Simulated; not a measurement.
Nudged elastic band run: CH4Cl2Sn

Input:

```yaml
crystal:
  periodic: [false, false, false]
  atoms:
    - { symbol: Sn, position_ang: [0.567275, 0.02625, 0.013054] }
    - { symbol: C, position_ang: [1.037039, -0.019913, 2.113612] }
    - { symbol: H, position_ang: [0.089908, -0.121776, 2.674815] }
    - { symbol: H, position_ang: [1.695471, -0.884602, 2.320042] }
    - { symbol: H, position_ang: [1.543462, 0.923442, 2.391892] }
    - { symbol: H, position_ang: [1.836971, 0.131872, -1.151279] }
    - { symbol: Cl, position_ang: [-0.869735, 1.876152, -0.370123] }
    - { symbol: Cl, position_ang: [-0.673191, -1.931426, -0.499912] }
basis:
  gaussian: { orbitals: def2-SVP }
hamiltonian:
  xc: pbe
neb:
  order_check: false
  images: 5
  f_tol: 0.03
  max_iterations: 60
  final_atoms:
    - { symbol: Sn, position_ang: [-0.07311613, 0.11597656, -1.12639583] }
    - { symbol: C, position_ang: [1.60542219, -0.09912695, 1.82663459] }
    - { symbol: H, position_ang: [0.92297911, -0.95373369, 1.65207552] }
    - { symbol: H, position_ang: [1.99093149, -0.16034851, 2.86256618] }
    - { symbol: H, position_ang: [1.05615533, 0.85545574, 1.70908972] }
    - { symbol: H, position_ang: [2.46140995, -0.13987808, 1.12533754] }
    - { symbol: Cl, position_ang: [-1.22574597, 2.04055284, -0.22411274] }
    - { symbol: Cl, position_ang: [-1.51083597, -1.65889892, -0.33309397] }
  initial_path:
    images:
      - { positions_ang: [[0.567275, 0.02625, 0.013054], [1.037039, -0.019913, 2.113612], [0.089908, -0.121776, 2.674815], [1.695471, -0.884602, 2.320042], [1.543462, 0.923442, 2.391892], [1.836971, 0.131872, -1.151279], [-0.869735, 1.876152, -0.370123], [-0.673191, -1.931426, -0.499912]] }
      - { positions_ang: [[0.38194892, 0.02240134, 0.00614712], [1.15490652, -0.01829842, 2.04064361], [0.18865036, -0.19041083, 2.53277893], [1.84781941, -0.83402535, 2.30139378], [1.56894897, 0.94874672, 2.35546838], [1.85626359, 0.08950877, -0.61522065], [-0.9500601, 1.9156954, -0.51184825], [-0.82127767, -1.93361862, -0.61726191]] }
      - { positions_ang: [[0.19662285, 0.01855268, -0.00075975], [1.27277405, -0.01668384, 1.96767521], [0.28739272, -0.25904565, 2.39074286], [2.00016782, -0.78344871, 2.28274556], [1.59443594, 0.97405143, 2.31904475], [1.87555617, 0.04714554, -0.07916231], [-1.0303852, 1.95523879, -0.6535735], [-0.96936434, -1.93581124, -0.73461182]] }
      - { positions_ang: [[0.01129677, 0.01470401, -0.00766663], [1.39064157, -0.01506925, 1.89470682], [0.38613507, -0.32768048, 2.24870678], [2.15251622, -0.73287206, 2.26409735], [1.61992291, 0.99935615, 2.28262113], [1.89484876, 0.0047823, 0.45689604], [-1.11071031, 1.99478219, -0.79529875], [-1.117451, -1.93800386, -0.85196173]] }
      - { positions_ang: [[-0.01684086, 0.04846153, -0.38057636], [1.46223511, -0.04308849, 1.87201607], [0.56508309, -0.53636488, 2.04982969], [2.09865465, -0.54203088, 2.46358696], [1.43200038, 0.95138934, 2.09144399], [2.08370249, -0.04343782, 0.67970987], [-1.14905553, 2.01003907, -0.60490341], [-1.24857933, -1.84496888, -0.67900581]] }
      - { positions_ang: [[-0.0449785, 0.08221905, -0.7534861], [1.53382865, -0.07110772, 1.84932533], [0.7440311, -0.74504929, 1.85095261], [2.04479307, -0.35118969, 2.66307657], [1.24407786, 0.90342254, 1.90026685], [2.27255622, -0.09165795, 0.90252371], [-1.18740075, 2.02529596, -0.41450808], [-1.37970765, -1.7519339, -0.50604989]] }
      - { positions_ang: [[-0.07311613, 0.11597656, -1.12639583], [1.60542219, -0.09912695, 1.82663459], [0.92297911, -0.95373369, 1.65207552], [1.99093149, -0.16034851, 2.86256618], [1.05615533, 0.85545574, 1.70908972], [2.46140995, -0.13987808, 1.12533754], [-1.22574597, 2.04055284, -0.22411274], [-1.51083597, -1.65889892, -0.33309397]] }
```

Command:

```bash
$ dft run input.yaml --threads 2 --pin off --max-ram 3072MiB --backend cpu --events-out ev --progress --plain --runs-dir out
```

Output, in part (warnings, iteration lines, the closing report on the highest movable image, with atoms numbered from 0):

```
NEB end point (image 0): max|allowed force component| = 5.427e-3 eV/Å (the criterion of neb.relax_end_points is 1.000e-2)
NEB end point (image 6): max|allowed force component| = 8.308e-3 eV/Å (the criterion of neb.relax_end_points is 1.000e-2)
NEB iter   1: max|band force component| = 5.524e0 eV/Å  barrier→ = 3.4241 eV  barrier← = 4.3044 eV  Δτ_max = 0.1990 Å  (212 SCF iters)
NEB iter   2: max|band force component| = 2.199e0 eV/Å  barrier→ = 2.3213 eV  barrier← = 3.2016 eV  Δτ_max = 0.1954 Å  (153 SCF iters)
NEB iter   3: max|band force component| = 1.252e0 eV/Å  barrier→ = 1.9842 eV  barrier← = 2.8645 eV  Δτ_max = 0.2000 Å  (143 SCF iters)
NEB iter   4: max|band force component| = 1.326e0 eV/Å  barrier→ = 2.0698 eV  barrier← = 2.9501 eV  Δτ_max = 0.0974 Å  (146 SCF iters)
NEB iter   5: max|band force component| = 2.632e0 eV/Å  barrier→ = 2.2574 eV  barrier← = 3.1377 eV  CI = image 2  Δτ_max = 0.2000 Å  (138 SCF iters)
NEB iter   6: max|band force component| = 2.136e0 eV/Å  barrier→ = 2.6490 eV  barrier← = 3.5293 eV  CI = image 2  Δτ_max = 0.1957 Å  (148 SCF iters)
NEB iter   7: max|band force component| = 1.593e0 eV/Å  barrier→ = 2.6900 eV  barrier← = 3.5703 eV  CI = image 2  Δτ_max = 0.0996 Å  (150 SCF iters)
NEB iter   8: max|band force component| = 1.301e0 eV/Å  barrier→ = 2.6282 eV  barrier← = 3.5085 eV  CI = image 2  Δτ_max = 0.1000 Å  (139 SCF iters)
NEB iter   9: max|band force component| = 7.752e-1 eV/Å  barrier→ = 2.5315 eV  barrier← = 3.4118 eV  CI = image 2  Δτ_max = 0.1980 Å  (138 SCF iters)
NEB iter  10: max|band force component| = 5.256e-1 eV/Å  barrier→ = 2.4309 eV  barrier← = 3.3112 eV  CI = image 2  Δτ_max = 0.2000 Å  (140 SCF iters)
NEB iter  11: max|band force component| = 2.385e-1 eV/Å  barrier→ = 2.3977 eV  barrier← = 3.2780 eV  CI = image 2  Δτ_max = 0.0729 Å  (139 SCF iters)
NEB iter  12: max|band force component| = 1.507e-1 eV/Å  barrier→ = 2.3992 eV  barrier← = 3.2795 eV  CI = image 2  Δτ_max = 0.2000 Å  (140 SCF iters)
NEB iter  13: max|band force component| = 3.081e-1 eV/Å  barrier→ = 2.3988 eV  barrier← = 3.2791 eV  CI = image 2  Δτ_max = 0.1004 Å  (144 SCF iters)
NEB iter  14: max|band force component| = 6.020e-2 eV/Å  barrier→ = 2.3982 eV  barrier← = 3.2785 eV  CI = image 2  Δτ_max = 0.0692 Å  (139 SCF iters)
NEB iter  15: max|band force component| = 3.202e-2 eV/Å  barrier→ = 2.3980 eV  barrier← = 3.2783 eV  CI = image 2  Δτ_max = 0.0635 Å  (140 SCF iters)
NEB iter  16: max|band force component| = 6.623e-2 eV/Å  barrier→ = 2.3976 eV  barrier← = 3.2779 eV  CI = image 2  Δτ_max = 0.0317 Å  (139 SCF iters)
NEB iter  17: max|band force component| = 5.759e-2 eV/Å  barrier→ = 2.3972 eV  barrier← = 3.2775 eV  CI = image 2  Δτ_max = 0.0158 Å  (140 SCF iters)
NEB iter  18: max|band force component| = 4.901e-2 eV/Å  barrier→ = 2.3968 eV  barrier← = 3.2771 eV  CI = image 2  Δτ_max = 0.0158 Å  (139 SCF iters)
NEB iter  19: max|band force component| = 3.727e-2 eV/Å  barrier→ = 2.3965 eV  barrier← = 3.2768 eV  CI = image 2  Δτ_max = 0.0317 Å  (141 SCF iters)
NEB iter  20: max|band force component| = 2.775e-2 eV/Å  barrier→ = 2.3960 eV  barrier← = 3.2763 eV  CI = image 2  Δτ_max = 0.0446 Å  (140 SCF iters)
NEB iter  21: max|band force component| = 2.296e-1 eV/Å  barrier→ = 2.3952 eV  barrier← = 3.2755 eV  CI = image 2  Δτ_max = 0.0632 Å  (29 SCF iters)
NEB iter  22: max|band force component| = 1.921e-1 eV/Å  barrier→ = 2.3943 eV  barrier← = 3.2746 eV  CI = image 2  Δτ_max = 0.0609 Å  (137 SCF iters)
NEB iter  23: max|band force component| = 5.284e-2 eV/Å  barrier→ = 2.3939 eV  barrier← = 3.2742 eV  CI = image 2  Δτ_max = 0.0343 Å  (140 SCF iters)
NEB iter  24: max|band force component| = 4.878e-2 eV/Å  barrier→ = 2.3933 eV  barrier← = 3.2736 eV  CI = image 2  Δτ_max = 0.0224 Å  (138 SCF iters)
NEB iter  25: max|band force component| = 4.905e-2 eV/Å  barrier→ = 2.3930 eV  barrier← = 3.2733 eV  CI = image 2  Δτ_max = 0.0112 Å  (134 SCF iters)
NEB iter  26: max|band force component| = 3.914e-2 eV/Å  barrier→ = 2.3928 eV  barrier← = 3.2731 eV  CI = image 2  Δτ_max = 0.0112 Å  (136 SCF iters)
NEB iter  27: max|band force component| = 2.020e-2 eV/Å  barrier→ = 2.3926 eV  barrier← = 3.2729 eV  CI = image 2  Δτ_max = 0.0224 Å  (136 SCF iters)
NEB iter  28: max|band force component| = 1.283e-1 eV/Å  barrier→ = 2.3923 eV  barrier← = 3.2726 eV  CI = image 2  Δτ_max = 0.0447 Å  (29 SCF iters)
NEB iter  29: max|band force component| = 1.249e-1 eV/Å  barrier→ = 2.3916 eV  barrier← = 3.2719 eV  CI = image 2  Δτ_max = 0.0681 Å  (138 SCF iters)
NEB iter  30: max|band force component| = 7.017e-2 eV/Å  barrier→ = 2.3911 eV  barrier← = 3.2714 eV  CI = image 2  Δτ_max = 0.0295 Å  (138 SCF iters)
NEB iter  31: max|band force component| = 5.795e-2 eV/Å  barrier→ = 2.3908 eV  barrier← = 3.2711 eV  CI = image 2  Δτ_max = 0.0341 Å  (139 SCF iters)
NEB iter  32: max|band force component| = 3.205e-2 eV/Å  barrier→ = 2.3904 eV  barrier← = 3.2707 eV  CI = image 2  Δτ_max = 0.0315 Å  (139 SCF iters)
NEB iter  33: max|band force component| = 1.108e-2 eV/Å  barrier→ = 2.3901 eV  barrier← = 3.2704 eV  CI = image 2  Δτ_max = 0.0000 Å  (290 SCF iters)
Total energy: -31958.15043052 eV, -1174.4403663092 hartree
Atom 0 at     0.458563     0.022783    -0.478406 Å, force    -0.000266     0.002438     0.001342 eV/Å
Atom 1 at     1.113564    -0.036612     1.852001 Å, force    -0.006892    -0.008054    -0.010801 eV/Å
Atom 2 at     0.315181    -0.704925     2.232493 Å, force     0.002883     0.000372     0.001266 eV/Å
Atom 3 at     2.107195    -0.437514     2.132232 Å, force     0.002947     0.007770     0.004404 eV/Å
Atom 4 at     0.995585     1.012533     2.181694 Å, force     0.001202     0.000238     0.004945 eV/Å
Atom 5 at     2.062829    -0.133736     0.083383 Å, force     0.000007    -0.004749    -0.000483 eV/Å
Atom 6 at    -0.745436     2.054579    -0.231841 Å, force    -0.000175     0.000960    -0.000768 eV/Å
Atom 7 at    -1.080282    -1.777111    -0.279455 Å, force     0.000294     0.001024     0.000095 eV/Å
Dipole moment:     0.510872    -0.046179     0.038380 e Å
```

The forces met the threshold. The band force fell under the threshold earlier too, but the program's further tests of the path sent the band on. Neighbouring images differ by up to 2.3 eV, so the band resolves the path poorly. A vibrational analysis at the climbing image gives one clearly imaginary mode, 1080i cm⁻¹: a first-order saddle point. The orbitals stay closed-shell, which can raise the energy where a bond breaks towards radicals; this wasn't checked here.

Final band (atoms are numbered from 1 in the order of the input):

| image | path coordinate (Å) | energy (kJ/mol) | Sn1–C2 (Å) | Sn1–H6 (Å) | C2–H6 (Å) |
| --- | --- | --- | --- | --- | --- |
| 0 | 0.00 | 0.0 | 2.15 | 1.73 | 3.36 |
| 1 | 1.20 | 9.9 | 2.13 | 1.71 | 3.08 |
| 2 | 2.40 | 230.6 | 2.42 | 1.71 | 2.01 |
| 3 | 3.05 | 39.7 | 2.66 | 1.95 | 1.35 |
| 4 | 3.70 | -80.1 | 3.20 | 2.52 | 1.12 |
| 5 | 4.35 | -84.3 | 3.41 | 3.02 | 1.11 |
| 6 | 5.00 | -84.9 | 3.40 | 3.40 | 1.11 |

The run took 3.6 min on 2 threads of Arm Neoverse V2, with other jobs on the host, peak memory 0.14 GiB.
